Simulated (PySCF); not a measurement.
A PySCF script (with the pyscf-properties extension) for the NMR shieldings of SMILES [SiH3][SiH2][SiH2]Br, BrH₇Si₃, on a GFN2-xTB geometry:

```python
import basis_set_exchange as bse
import numpy as np
from pyscf import gto, dft
from pyscf.prop import nmr

atoms = """
Si   -1.955782   -0.138002    0.656183
Si   -0.131678   -0.526686   -0.711640
Si    1.777714    0.646375   -0.105518
Br    3.603569   -0.629000   -0.289107
H    -2.195121    1.303428    0.774757
H    -1.731314   -0.648785    2.009177
H    -3.179723   -0.748365    0.142274
H     0.225157   -1.952477   -0.772251
H    -0.402261   -0.165322   -2.113629
H     1.845649    1.055625    1.296473
H     2.149213    1.805880   -0.912682
"""
names = dict.fromkeys(["Si", "Br", "H"], "pcSseg-1")
basis = {el: gto.basis.parse(bse.get_basis(n, elements=[el], fmt="nwchem")) for el, n in names.items()}
mol = gto.M(atom=atoms, basis=basis, charge=0, verbose=0)
mf = dft.RKS(mol, xc="PBE0")
mf.grids.level = 2
mf.grids.alignment = dft.numint.BLKSIZE   # the property module wants whole blocks of grid points
mf.conv_tol = 1e-9
mf.kernel()

calc = nmr.RKS(mf)   # GIAO
C = mf.mo_coeff
Co = C[:, mf.mo_occ > 0]
resp = mf.gen_response(singlet=True, hermi=2)
def vind(x):   # induced exchange potential for any number of trial vectors
    d = np.einsum("pi,xij,qj->xpq", C, 2 * x.reshape(-1, C.shape[1], Co.shape[1]), Co, optimize=True)
    return np.einsum("xpq,pi,qj->xij", resp(d - d.transpose(0, 2, 1)), C, Co, optimize=True).ravel()
mo1, _ = nmr.rhf.solve_mo1(calc, with_cphf=vind)
sigma = calc.kernel(mo1)
for i, s in enumerate(sigma):   # ppm
    w = np.linalg.eigvalsh((s + s.T) / 2)
    print("%2d %-2s iso %8.1f  s11 %8.1f  s22 %8.1f  s33 %8.1f" % (i, mol.atom_pure_symbol(i), w.mean(), *w))
```

Task: What does it print?

Result: 
```
 0 Si iso    467.0  s11    457.4  s22    469.1  s33    474.4
 1 Si iso    466.4  s11    431.9  s22    473.2  s33    494.2
 2 Si iso    383.0  s11    319.8  s22    386.2  s33    443.0
 3 Br iso   2828.9  s11   2710.2  s22   2790.7  s33   2985.7
 4 H  iso     28.3  s11     24.7  s22     26.4  s33     33.8
 5 H  iso     28.1  s11     24.6  s22     26.3  s33     33.5
 6 H  iso     28.1  s11     24.5  s22     25.5  s33     34.4
 7 H  iso     28.1  s11     23.8  s22     27.5  s33     33.1
 8 H  iso     28.0  s11     24.2  s22     26.2  s33     33.6
 9 H  iso     26.4  s11     21.1  s22     25.8  s33     32.3
10 H  iso     26.2  s11     21.0  s22     25.3  s33     32.3
```

These numbers come from an equivalent density-fitted implementation of the same equations, which agrees with the script to about 0.01 ppm for H and up to a few tenths of a ppm for heavy atoms, so last digits may differ.

Relativistic effects, spin–orbit coupling among them, are left out; they matter for Br and for the light atoms bonded to it.

Size and cost of the density-fitted run: 148 basis functions, 20 s wall time on 1 thread of an Arm Neoverse V1, shared host; peak memory 0.7 GiB.
